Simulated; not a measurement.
Species: Ds. Configuration: [Rn] 5f14 6d7 7s1 7p2 (a chosen configuration; the ground configuration is not known).

All-electron calculation, scalar-relativistic Kohn-Sham, LDA (Slater exchange, Perdew-Wang correlation), spin-polarised, spherical densities, finite nucleus; open shells are filled with parallel spins first (spin-orbit coupling, left out, can overturn this in heavy ions); Fermi nuclear charge, rms radius 6.05 fm (estimated from 0.836 A^(1/3) + 0.57 fm). Program: a radial shooting solver on a logarithmic mesh with Libxc functionals.

Energy parts (eV):
total: -1215065.88
kinetic: 1582350.02
electron-nucleus: -3215243.95
Hartree: 435194.54
exchange-correlation: -17366.49

Orbitals (lengths in bohr, moments of r in powers of bohr; r(max) is where P^2 peaks):
[
 {"orbital": "1s up", "occ.": "1", "eigenvalue (eV)": "-182794.5", "<r>": "0.01016", "<r^2>": "0.0001502", "r(max)": "0.005542"},
 {"orbital": "1s down", "occ.": "1", "eigenvalue (eV)": "-182794.4", "<r>": "0.01016", "<r^2>": "0.0001502", "r(max)": "0.005542"},
 {"orbital": "2s up", "occ.": "1", "eigenvalue (eV)": "-36879.44", "<r>": "0.04265", "<r^2>": "0.002188", "r(max)": "0.03558"},
 {"orbital": "2s down", "occ.": "1", "eigenvalue (eV)": "-36879.33", "<r>": "0.04265", "<r^2>": "0.002188", "r(max)": "0.03558"},
 {"orbital": "2p up", "occ.": "3", "eigenvalue (eV)": "-28090.42", "<r>": "0.04256", "<r^2>": "0.002233", "r(max)": "0.03265"},
 {"orbital": "2p down", "occ.": "3", "eigenvalue (eV)": "-28090.31", "<r>": "0.04256", "<r^2>": "0.002233", "r(max)": "0.03265"},
 {"orbital": "3s up", "occ.": "1", "eigenvalue (eV)": "-9832.522", "<r>": "0.1111", "<r^2>": "0.01420", "r(max)": "0.1027"},
 {"orbital": "3s down", "occ.": "1", "eigenvalue (eV)": "-9832.457", "<r>": "0.1111", "<r^2>": "0.01420", "r(max)": "0.1027"},
 {"orbital": "3p up", "occ.": "3", "eigenvalue (eV)": "-7481.158", "<r>": "0.1202", "<r^2>": "0.01681", "r(max)": "0.1106"},
 {"orbital": "3p down", "occ.": "3", "eigenvalue (eV)": "-7481.092", "<r>": "0.1202", "<r^2>": "0.01680", "r(max)": "0.1106"},
 {"orbital": "3d up", "occ.": "5", "eigenvalue (eV)": "-5993.603", "<r>": "0.1107", "<r^2>": "0.01432", "r(max)": "0.09151"},
 {"orbital": "3d down", "occ.": "5", "eigenvalue (eV)": "-5993.515", "<r>": "0.1107", "<r^2>": "0.01432", "r(max)": "0.09151"},
 {"orbital": "4s up", "occ.": "1", "eigenvalue (eV)": "-2777.008", "<r>": "0.2372", "<r^2>": "0.06354", "r(max)": "0.2275"},
 {"orbital": "4s down", "occ.": "1", "eigenvalue (eV)": "-2776.901", "<r>": "0.2372", "<r^2>": "0.06354", "r(max)": "0.2275"},
 {"orbital": "4p up", "occ.": "3", "eigenvalue (eV)": "-2015.418", "<r>": "0.2649", "<r^2>": "0.07964", "r(max)": "0.2533"},
 {"orbital": "4p down", "occ.": "3", "eigenvalue (eV)": "-2015.312", "<r>": "0.2649", "<r^2>": "0.07964", "r(max)": "0.2533"},
 {"orbital": "4d up", "occ.": "5", "eigenvalue (eV)": "-1449.478", "<r>": "0.2735", "<r^2>": "0.08588", "r(max)": "0.2559"},
 {"orbital": "4d down", "occ.": "5", "eigenvalue (eV)": "-1449.359", "<r>": "0.2735", "<r^2>": "0.08588", "r(max)": "0.2559"},
 {"orbital": "4f up", "occ.": "7", "eigenvalue (eV)": "-915.4598", "<r>": "0.2602", "<r^2>": "0.07807", "r(max)": "0.2158"},
 {"orbital": "4f down", "occ.": "7", "eigenvalue (eV)": "-915.3469", "<r>": "0.2601", "<r^2>": "0.07806", "r(max)": "0.2158"},
 {"orbital": "5s up", "occ.": "1", "eigenvalue (eV)": "-707.3346", "<r>": "0.4696", "<r^2>": "0.2466", "r(max)": "0.4543"},
 {"orbital": "5s down", "occ.": "1", "eigenvalue (eV)": "-707.1151", "<r>": "0.4696", "<r^2>": "0.2466", "r(max)": "0.4543"},
 {"orbital": "5p up", "occ.": "3", "eigenvalue (eV)": "-454.5289", "<r>": "0.5418", "<r^2>": "0.3294", "r(max)": "0.5185"},
 {"orbital": "5p down", "occ.": "3", "eigenvalue (eV)": "-454.3118", "<r>": "0.5417", "<r^2>": "0.3293", "r(max)": "0.5185"},
 {"orbital": "5d up", "occ.": "5", "eigenvalue (eV)": "-250.3760", "<r>": "0.6139", "<r^2>": "0.4269", "r(max)": "0.5715"},
 {"orbital": "5d down", "occ.": "5", "eigenvalue (eV)": "-250.1256", "<r>": "0.6136", "<r^2>": "0.4265", "r(max)": "0.5715"},
 {"orbital": "6s up", "occ.": "1", "eigenvalue (eV)": "-126.3413", "<r>": "0.9743", "<r^2>": "1.058", "r(max)": "0.9109"},
 {"orbital": "6s down", "occ.": "1", "eigenvalue (eV)": "-125.4631", "<r>": "0.9714", "<r^2>": "1.051", "r(max)": "0.9096"},
 {"orbital": "5f up", "occ.": "7", "eigenvalue (eV)": "-63.5136", "<r>": "0.7525", "<r^2>": "0.6617", "r(max)": "0.6401"},
 {"orbital": "5f down", "occ.": "7", "eigenvalue (eV)": "-63.0585", "<r>": "0.7499", "<r^2>": "0.6563", "r(max)": "0.6397"},
 {"orbital": "6p up", "occ.": "3", "eigenvalue (eV)": "-60.7874", "<r>": "1.223", "<r^2>": "1.677", "r(max)": "1.108"},
 {"orbital": "6p down", "occ.": "3", "eigenvalue (eV)": "-59.2932", "<r>": "1.216", "<r^2>": "1.657", "r(max)": "1.104"},
 {"orbital": "7s up", "occ.": "1", "eigenvalue (eV)": "-13.1975", "<r>": "2.448", "<r^2>": "6.742", "r(max)": "2.131"},
 {"orbital": "6d up", "occ.": "5", "eigenvalue (eV)": "-12.5422", "<r>": "1.798", "<r^2>": "3.742", "r(max)": "1.467"},
 {"orbital": "7s down", "occ.": "0", "eigenvalue (eV)": "-10.8291", "<r>": "2.483", "<r^2>": "6.978", "r(max)": "2.130"},
 {"orbital": "6d down", "occ.": "2", "eigenvalue (eV)": "-10.3343", "<r>": "1.790", "<r^2>": "3.725", "r(max)": "1.454"},
 {"orbital": "7p up", "occ.": "2", "eigenvalue (eV)": "-3.6536", "<r>": "3.778", "<r^2>": "16.36", "r(max)": "3.106"},
 {"orbital": "7p down", "occ.": "0", "eigenvalue (eV)": "-2.0354", "<r>": "4.266", "<r^2>": "21.37", "r(max)": "3.293"}
]

The highest occupied level is 7p up at -3.654 eV. The configuration is held as typed, so some empty levels lie below it. Summed over all electrons, <r^2> = 96.55 bohr^2, which gives a Langevin (diamagnetic) susceptibility term of -76.5 x 10^-6 cm^3/mol.

Run time: the calculation behind this took 0.46 s of wall time on one thread (processor not recorded).
